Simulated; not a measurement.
Values are calculated unless marked as measured or tabulated.
All-electron atom: Lr I in [Rn] 5f14 7s2 6d1 (not the ground configuration).

Level of theory: Dirac Kohn-Sham, PBE, spin-unpolarised, spherical densities, point nucleus; open shells fill j = l - 1/2 first (a radial shooting solver on a logarithmic mesh with Libxc functionals).

Energy parts (hartree):
total: -37785.5066
kinetic: 50254.3165
electron-nucleus: -101281.2278
Hartree: 13836.8755
exchange-correlation: -595.4707

Orbitals (lengths in bohr, moments of r in powers of bohr; r(max) is where P^2 peaks):
| orbital | occ. | eigenvalue (hartree) | <r^4> | <1/r> | r(max) | small-component weight |
|---|---|---|---|---|---|---|
| 1s1/2 | 2 | -5653.789 | 1.034e-07 | 154.8 | 0.006450 | 1.68e-01 |
| 2s1/2 | 2 | -1104.400 | 0.00001317 | 40.21 | 0.04032 | 4.06e-02 |
| 2p1/2 | 2 | -1067.672 | 7.258e-06 | 39.97 | 0.02769 | 4.07e-02 |
| 2p3/2 | 4 | -816.0748 | 0.00001721 | 26.01 | 0.03820 | 3.25e-02 |
| 3s1/2 | 2 | -288.2960 | 0.0004695 | 14.34 | 0.1148 | 1.41e-02 |
| 3p1/2 | 2 | -271.8063 | 0.0003903 | 14.19 | 0.1056 | 1.41e-02 |
| 3p3/2 | 4 | -212.1275 | 0.0007290 | 10.47 | 0.1261 | 1.16e-02 |
| 3d3/2 | 4 | -187.6372 | 0.0004476 | 10.38 | 0.09608 | 1.15e-02 |
| 3d5/2 | 6 | -176.4866 | 0.0005295 | 9.734 | 0.1013 | 1.10e-02 |
| 4s1/2 | 2 | -78.03943 | 0.009048 | 6.131 | 0.2545 | 5.34e-03 |
| 4p1/2 | 2 | -70.41175 | 0.008975 | 6.000 | 0.2498 | 5.23e-03 |
| 4p3/2 | 4 | -53.99632 | 0.01552 | 4.732 | 0.2882 | 4.30e-03 |
| 4d3/2 | 4 | -42.40175 | 0.01527 | 4.561 | 0.2746 | 4.08e-03 |
| 4d5/2 | 6 | -39.55073 | 0.01758 | 4.333 | 0.2850 | 3.87e-03 |
| 4f5/2 | 6 | -24.27402 | 0.01575 | 4.103 | 0.2365 | 3.52e-03 |
| 4f7/2 | 8 | -23.46825 | 0.01683 | 4.017 | 0.2409 | 3.44e-03 |
| 5s1/2 | 2 | -18.23572 | 0.1432 | 2.793 | 0.5147 | 1.90e-03 |
| 5p1/2 | 2 | -15.04910 | 0.1638 | 2.673 | 0.5242 | 1.79e-03 |
| 5p3/2 | 4 | -10.69019 | 0.2880 | 2.182 | 0.5999 | 1.42e-03 |
| 5d3/2 | 4 | -6.14053 | 0.4300 | 1.964 | 0.6309 | 1.19e-03 |
| 5d5/2 | 6 | -5.50460 | 0.5059 | 1.870 | 0.6540 | 1.11e-03 |
| 6s1/2 | 2 | -2.57660 | 3.441 | 1.159 | 1.072 | 4.65e-04 |
| 6p1/2 | 2 | -1.61229 | 5.542 | 1.029 | 1.157 | 3.73e-04 |
| 6p3/2 | 4 | -0.93758 | 13.00 | 0.8096 | 1.381 | 2.45e-04 |
| 5f5/2 | 6 | -0.46079 | 2.985 | 1.365 | 0.7559 | 6.36e-04 |
| 5f7/2 | 8 | -0.36357 | 3.687 | 1.319 | 0.7724 | 6.01e-04 |
| 7s1/2 | 2 | -0.18588 | 312.5 | 0.3597 | 2.921 | 4.57e-05 |
| 6d3/2 | 1 | -0.05629 | 380.7 | 0.4329 | 2.028 | 6.63e-05 |
| 6d5/2 | 0 | -0.03440 | 768.4 | 0.3771 | 2.249 | 4.95e-05 |

The highest occupied level is 6d3/2 at -1.532 eV. Summed over all electrons, <r^2> = 88.18 bohr^2, which gives a Langevin (diamagnetic) susceptibility term of -69.8 x 10^-6 cm^3/mol. The density falls to 0.001 e/bohr^3 at r = 5.00 bohr.

The run behind this took 0.26 s of wall time on one thread (processor not recorded).
